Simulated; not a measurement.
Species: B IV. Configuration: 1s1.75 2s0.25 (fractional occupations, a model configuration). All-electron calculation, scalar-relativistic Kohn-Sham, r2SCAN, spin-polarised, spherical densities, finite nucleus; open shells are filled with parallel spins first; meta-GGA in the generalised Kohn-Sham scheme; Fermi nuclear charge, rms radius 2.406 fm. Program: a radial shooting solver on a logarithmic mesh with Libxc functionals.

Normalised radial functions P(r) = r R(r), r in bohr:

```
   r/bohr * 1s down (the largest magnitude, 1.58, reaches the edge; | marks zero)
  0.01819 |           *
  0.02221 |              *
  0.02691 |                *
  0.03287 |                    *
  0.04015 |                       *
  0.04904 |                           *
  0.05942 |                                *
  0.07258 |                                    *
  0.08864 |                                         *
   0.1074 |                                             *
   0.1312 |                                                 *
   0.1602 |                                                    *
   0.1942 |                                                      *
   0.2371 |                                                      *
   0.2896 |                                                   *
   0.3538 |                                              *
   0.4286 |                                       *
   0.5236 |                               *
   0.6395 |                      *
   0.7748 |              *
   0.9464 |       *
    1.156 |   *
    1.401 | *
    1.711 |*
    2.089 *
    2.552 *
    3.092 *
    3.777 *
    4.613 *
```

1s down: eigenvalue -242.80 eV, 0 radial nodes, <r> = 0.322 bohr, 90 % of the charge inside 0.576 bohr.

Run time: the calculation behind this took 0.14 s (wall time) on one thread of Arm Neoverse N1. The host was shared with other jobs, which can slow a run.
